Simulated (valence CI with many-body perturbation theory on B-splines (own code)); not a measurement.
Values are calculated unless marked as measured or tabulated.
# Lr XXXII: what the settings do

Level of theory: configuration interaction combined with many-body perturbation theory (CI+MBPT): four valence electrons over a frozen Dirac-Fock core [Xe] 4f14, a basis of 6 s, 6 p, 5 d, 5 f, 1 g functions for each j, with the one-electron correlation potential Σ1 (screened to all orders), the two-electron term Σ2, the three-electron term Σ3, Breit, model QED; selected single and double excitations, second order for the rest, scaled by the run's own slope (own B-spline code, finite nucleus).

The last digits are not significant, and no measured levels were compared; by estimate large intervals hold to a few tenths of a per cent, small ones and those within an open d or f shell to about a per cent. Only levels of the ground parity were solved; by the run's estimate the other parity begins above the list, which can be wrong where configurations are misplaced.

The reference run has the lowest level (5d3/2^4) J=0 and an ionisation energy of 985.638 eV. Its largest variational space holds 8279 state functions.

Levels are named by their leading jj configuration (3d3/2^4 stands for four electrons in 3d with j = 3/2), which in mixed levels can hold well under half, so a name can repeat and another be missing. Letters in brackets count levels of one name in rising energy.

Changed runs:
A. lowest core n in screening and Σ2 4 → 2
B. scale of Σ1 1 → 0; averaging of valence orbitals over low configurations on → off
C. lowest core n in screening and Σ2 4 → 1; factor on the speed of light 1 → 100; QED terms on → off
D. highest l in the core sums 6 → 2 (bad on purpose)

Excitation energies of the reference run in cm⁻¹, and shifts in cm⁻¹:

```
                    Level  Reference       A       B       D
      (5d3/2^3 5d5/2) J=1     165528     +13   -1665   +2115
      (5d3/2^3 5d5/2) J=4     195056    +5.3   -1678   +4589
      (5d3/2^3 5d5/2) J=2     199808    +0.2   -1723   +2642
      (5d3/2^3 5d5/2) J=3     206845    -5.3   -1712   +3754
(5d3/2^2 5d5/2^2) J=2 [a]     351669     +22   -3291   +3397
(5d3/2^2 5d5/2^2) J=0 [a]     351755     +28   -3325   +1886
(5d3/2^2 5d5/2^2) J=4 [a]     360132     +22   -3343   +5544
(5d3/2^2 5d5/2^2) J=3 [a]     362233     +16   -3343   +4874
    (5d3/2^2 5d5/2^2) J=5     373333     +17   -3337   +7501
    (5d3/2^2 5d5/2^2) J=1     381833     +13   -3365   +2818
    (5d3/2^2 5d5/2^2) J=6     382191     +17   -3346   +9097
(5d3/2^2 5d5/2^2) J=3 [b]     389140    +7.7   -3335   +4488
   Ionisation energy (eV)    985.638  -0.010  -2.481  -1.679
```

Run C ends with another lowest level, (5d3/2^2 5d5/2^2) J=0, and an ionisation energy of 975.760 eV.

Run times: 5 timed runs behind this took 23 to 86 s of wall time each (median 48 s), on one thread of Arm Neoverse V2. The hosts were shared with other jobs, which can slow a run.
